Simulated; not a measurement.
All-electron atom: the thulium ion Tm29+ in [Kr] 4d4 (the NIST ground configuration). All-electron calculation, Dirac Kohn-Sham, BLYP, spin-unpolarised, spherical densities, point nucleus; open shells fill j = l - 1/2 first. Program: a radial shooting solver on a logarithmic mesh with Libxc functionals.

Normalised radial functions P(r) = r R(r) (large component), r in bohr:

r,3d5/2,4s1/2,4p3/2
0.002346,0.0002,0.2653,0.0123
0.003444,0.0006,0.3377,0.0249
0.005097,0.0019,0.4114,0.0501
0.007483,0.0055,0.4608,0.0968
0.01107,0.0162,0.4463,0.1820
0.01626,0.0450,0.3112,0.3171
0.02406,0.1210,0.0025,0.5064
0.03533,0.2965,-0.4228,0.6837
0.05228,0.6646,-0.7298,0.6863
0.07676,1.2638,-0.4854,0.2802
0.1136,1.9745,0.4341,-0.5417
0.1668,2.3054,1.0806,-1.0416
0.2468,1.8163,0.1724,-0.2374
0.3624,0.8411,-1.4675,1.3039
0.5363,0.1774,-1.5538,1.5916
0.7873,0.0130,-0.5072,0.6202
1.165,0.0002,-0.0423,0.0667
1.711,0.0000,-0.0006,0.0013
2.532,0.0000,0.0000,0.0000

3d5/2: eigenvalue -2474.4 eV, 0 radial nodes, <r> = 0.199 bohr, 90 % of the charge inside 0.309 bohr. 4s1/2: eigenvalue -1372.3 eV, 3 radial nodes at r = 0.0241, 0.0964, 0.257 bohr, <r> = 0.459 bohr, 90 % of the charge inside 0.651 bohr. 4p3/2: eigenvalue -1227.0 eV, 2 radial nodes at r = 0.0889, 0.262 bohr, <r> = 0.480 bohr, 90 % of the charge inside 0.687 bohr.

Time and hardware: the run behind this took 0.12 s of wall time on one thread (processor not recorded).
